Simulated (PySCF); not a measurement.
# SMILES BrC1=C[C@H]2C=C[C@@H]1C=C2, C8H7Br

Geometry:
```csv
atom,x (Å),y (Å),z (Å)
Br1,2.227,-0.798,1.467
C2,0.603,-0.501,0.587
C3,-0.564,-1.065,0.894
C4,-1.682,-0.591,-0.036
C5,-1.211,-0.906,-1.460
C6,-0.037,-0.353,-1.755
C7,0.543,0.465,-0.597
C8,-0.528,1.494,-0.223
C9,-1.701,0.938,0.069
H10,-0.736,-1.779,1.700
H11,-2.648,-1.050,0.208
H12,-1.808,-1.526,-2.131
H13,0.492,-0.442,-2.704
H14,1.518,0.910,-0.822
H15,-0.306,2.562,-0.214
H16,-2.605,1.476,0.357
```

The calculation used quadratic response CAM-B3LYP/aug-cc-pVDZ first hyperpolarisability, Taylor convention, gas phase (PySCF 2.14.0). Geometry: PBE0-D3(BJ)/def2-SVP.

The calculation is non-relativistic, which matters for the atoms heavier than Zn.

(1) Give the tensor of the second harmonic β(−2ω;ω,ω) at 1064 nm in the axes of these coordinates.

Answers

(1) In au, Taylor convention; rows are the first index (the induced dipole):
|  | xx | yy | zz | xy | xz | yz |
| --- | --- | --- | --- | --- | --- | --- |
| x | +0.5 | -17.0 | -9.8 | +7.0 | +9.5 | -10.2 |
| y | +6.6 | -13.3 | -23.3 | -17.4 | -10.3 | +8.6 |
| z | +10.0 | +8.0 | +9.7 | -9.9 | -10.0 | -23.9 |

Norm of βᵢ = ⅓ Σⱼ (βᵢⱼⱼ + βⱼᵢⱼ + βⱼⱼᵢ): 48.9 au, hyper-Rayleigh value 24.5 au.

Run time: the PySCF run behind this (16 atoms in its input) took 49 s on one thread of AMD EPYC 9R45, with a peak memory of 1.3 GiB. The host was shared with other jobs, which can slow a run.
